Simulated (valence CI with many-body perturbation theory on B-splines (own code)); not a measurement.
## Ac26+ in brief

Level of theory: valence CI with perturbative core correlation (CI+MBPT): three valence electrons over a frozen Dirac-Fock core [Kr] 4d10 4f14, radial functions for each j: 11 s, 11 p, 10 d, 8 f, 5 g, 2 h, with the one-electron correlation potential Σ1, the two-electron term Σ2, the three-electron term Σ3, Breit, model QED; selected CI, second order for the rest, scaled by the run's own slope (own B-spline code, finite nucleus).

The last digits are not significant, and no measured levels were compared; by estimate large intervals hold to a few tenths of a per cent, small ones and those within an open d or f shell to about a per cent. The list stops below the first excitations out of the core.

Levels are named by their leading jj configuration (3d3/2^4 stands for four electrons in 3d with j = 3/2), which in mixed levels can hold well under half, so a name can repeat and another be missing.

Rates and lifetimes use the calculated energies. Strong lines usually hold to 10 to 20 %, long lifetimes can be off by a factor of two.

Problem. What is the ground level?

Solution. (5s^2 5p1/2) J=1/2, composition 100 % 5s²5p ²P°, g = 0.663.

Problem. Name the longest-lived excited levels whose lifetime is computed, and their main decay.

Solution. (5s^2 5p3/2) J=3/2 at 452280 cm⁻¹ lives 1.09 μs, mostly by M1 to (5s^2 5p1/2) J=1/2.

Problem. Among levels below 1044500 cm⁻¹, which E1 lines absorb most strongly from the ground level?

Solution. to (5s 5p1/2 5p3/2) J=3/2 at 10.31 nm, f = 0.661; to (5s 5p1/2 5p3/2) J=1/2 at 10.22 nm, f = 0.576; to (5s 5p1/2^2) J=1/2 at 20.51 nm, f = 0.120.

Problem. What is the ionisation energy?

Solution. 802.25 eV; NIST lists 820 ± 40 eV (theoretical).

Problem. How well does LS coupling describe the low levels?

Solution. Among the lowest 7 levels the leading LS term, summed over configurations, holds 78 % on average. For single configurations the figures are 77 % in LS and 98 % in jj coupling. Terms mix most in the J = 1/2 level at 487470 cm⁻¹, where the leading one holds 57 %.

The calculation behind this took 1.7 min on one thread of Arm Neoverse V2. The host was shared with other jobs.
